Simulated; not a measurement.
Mulliken charges of C2H5AlO2 (`C=[CH][Al]([OH])[OH]`) from PBE/def2-TZVPP (PBE0-D4/def2-TZVP geometry).

```tsv
atom	x (Å)	y (Å)	z (Å)	charge (e)
C1	-1.045	-1.466	-0.609	-0.179
C2	0.176	-0.928	-0.607	-0.227
Al3	0.587	0.731	0.293	0.539
O4	-0.552	1.619	1.182	-0.373
O5	2.162	1.338	0.192	-0.370
H6	-1.886	-0.999	-0.100	0.074
H7	-1.276	-2.400	-1.118	0.095
H8	0.951	-1.472	-1.147	0.098
H9	-1.466	1.372	1.306	0.167
H10	2.430	2.154	0.611	0.177
```

By hand: the dipole of these point charges (1 e Å = 4.8032 D).

Σ q r = (-0.113, -0.068, -0.007) e Å, of length 0.132 e Å = 0.63 D.

How does the dipole of the full density compare? (Best estimate.)

The calculation gave: (-0.268, -0.068, 0.038) e Å, 1.34 D; the point charges give 0.47 times that, at 20° from its direction.

Point charges leave out the atoms' own dipoles, such as those of lone pairs, and Mulliken's split depends on the basis, so the two needn't agree.

Wall times of runs on this molecule (10 atoms): PBE0-D4/def2-TZVPP single point, 2.5 s; PBE0-D4/def2-TZVP relaxation, 22 s. They ran on 4 threads of Arm Neoverse V1. The hosts were shared, and the program was a development build.
